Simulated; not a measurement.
Results of a calculation; reference values are marked as such.
Fr XLII, 46 electrons, occupied as [Kr] 4d10 (the NIST ground configuration). Level of theory: scalar-relativistic Kohn-Sham, Wu-Cohen GGA, spin-polarised, spherical densities, finite nucleus; Fermi nuclear charge, rms radius 5.6951 fm (a radial shooting solver on a logarithmic mesh with Libxc functionals).

Local quantities along the radius. ELF = 1/(1 + alpha^2) is the electron localisation function; alpha = (tau - tau_W)/tau_unif compares the Pauli kinetic energy density with that of the uniform gas (summed over spins). tau is taken from the large components.

r (bohr)    ELF    alpha
0.001054  1.000  0.02229
0.00134   0.999  0.02465
0.001703  0.999  0.02797
0.002165  0.999  0.03275
0.002753  0.998  0.03987
0.0035    0.997  0.05087
0.004449  0.995  0.06871
0.005656  0.990  0.09936
0.00719   0.976   0.1555
0.00914   0.934   0.2649
0.01162   0.811   0.4830
0.01477   0.566   0.8765
0.01878   0.363    1.324
0.02387   0.359    1.336
0.03059   0.544   0.9161
0.03889   0.714   0.6333
0.04943   0.721   0.6226
0.06284   0.531   0.9391
0.07989   0.359    1.335
0.1016    0.506   0.9889
0.1291    0.720   0.6229
0.1641    0.656   0.7243
0.2086    0.252    1.725
0.2652    0.407    1.206
0.3372    0.786   0.5212
0.4286    0.774   0.5407
0.5449    0.454    1.097
0.6927    0.056    4.099
0.8806    0.001    30.63
1.119     0.000    532.8

On this mesh the ELF has minima near r = 0.021, 0.080, 0.24 bohr, which separate the shells, and maxima near 0.044 (0.74), 0.15 (0.74), 0.38 (0.81).

Time and hardware: the run behind this needed 0.26 s on one thread (processor not recorded).
